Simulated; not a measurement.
Consider the redistribution: `CO[SiH](F)[Se]C` + `CO[SiH](O)F` → `C[Se][SiH](O)F` + `CO[SiH](F)OC`.

Computed with an electronic-structure code on PBE0-D4/def2-TZVP structures; ΔE is electronic, products minus reactants. CCSD(T)/CBS is the MP2 limit (def2-TZVPP, def2-QZVPP) plus CCSD(T) − MP2 in def2-TZVPP, frozen cores. DFT in def2-TZVPP. For Se outer-core shells are correlated without core-valence functions, which leaves a few kJ/mol of doubt a bond. Scalar relativity is left out up to krypton. Each species was taken in one conformer, which may not be the lowest.

`CO[SiH](F)[Se]C`:

Z-matrix (Å, degrees):
```
C
O 1 1.412
H 1 1.090 2 107.9
H 1 1.094 2 111.4 3 119.5
H 1 1.095 2 111.1 3 -119.1
Si 2 1.622 1 126.0 3 -175.0
Se 6 2.252 2 109.9 1 61.2
F 6 1.589 2 105.4 1 -177.5
H 6 1.484 2 113.5 1 -61.4
C 7 1.960 6 95.9 2 -163.2
H 10 1.087 7 110.1 6 -79.0
H 10 1.089 7 110.2 6 43.3
H 10 1.088 7 106.4 6 161.9
```

`CO[SiH](O)F`:

Z-matrix (Å, degrees):
```
C
O 1 1.412
H 1 1.091 2 108.1
H 1 1.095 2 111.2 3 -119.0
H 1 1.094 2 111.3 3 119.4
Si 2 1.623 1 125.5 3 -176.0
F 6 1.595 2 107.9 1 49.5
O 6 1.619 2 108.8 1 170.5
H 6 1.471 2 114.0 1 -68.9
H 8 0.958 6 118.6 2 -39.6
```

`C[Se][SiH](O)F`:

Z-matrix (Å, degrees):
```
C
Se 1 1.962
H 1 1.088 2 106.1
H 1 1.087 2 110.5 3 118.9
H 1 1.088 2 110.3 3 -118.5
Si 2 2.254 1 95.1 3 -179.1
F 6 1.594 2 104.9 1 -178.3
O 6 1.630 2 112.9 1 60.7
H 6 1.475 2 114.0 1 -59.0
H 8 0.960 6 117.4 2 47.6
```

`CO[SiH](F)OC`:

```xyz
13

C    -1.452   -1.424    1.025
O    -0.719   -0.708    0.055
Si   -0.465    0.895    0.046
F     0.023    1.317    1.507
O     0.650    1.240   -1.066
C     1.894    0.592   -1.243
H    -2.515   -1.162    0.992
H    -1.072   -1.232    2.033
H    -1.353   -2.489    0.808
H    -1.667    1.687   -0.255
H     2.583    0.844   -0.433
H     2.321    0.934   -2.186
H     1.770   -0.494   -1.282
```

```
       level  ΔE (kJ/mol)
      B2PLYP         -4.4
HF/CBS(def2)         -4.4
```

Problem. What does CCSD(T)/CBS give? (An estimate is asked.)

Solution. The calculation gave: -2.9 kJ/mol. The listed levels differ from it by -1.5, -1.5 kJ/mol.

Largest T1 diagnostic among the species: 0.011.

CCSD(T)/CBS has its own doubt, a few kJ/mol and more with outer-core shells, so smaller differences from it don't rank the levels.

Wall-clock times of runs on species here (10 to 13 atoms): PBE0-D4/def2-TZVPP single point (4 runs), 2.2 to 4.2 s each on 2 to 4 threads, plus one NVIDIA H100 GPU for 2 of the runs; MP2/def2-QZVPP single point (4 runs), 9 to 22 s each on 2 to 4 threads, plus one NVIDIA H100 GPU for 2 of the runs; CCSD(T)/def2-TZVPP single point (4 runs), 12 s to 3.9 min each on 2 to 4 threads, plus one NVIDIA H100 GPU for 2 of the runs; PBE0-D4/def2-TZVP vibrational analysis, 1.8 min on 4 threads. They ran on AMD EPYC 7R13 or Arm Neoverse V2 (where recorded). Some hosts and some GPUs were shared, so the times are rough. The program was a development build.
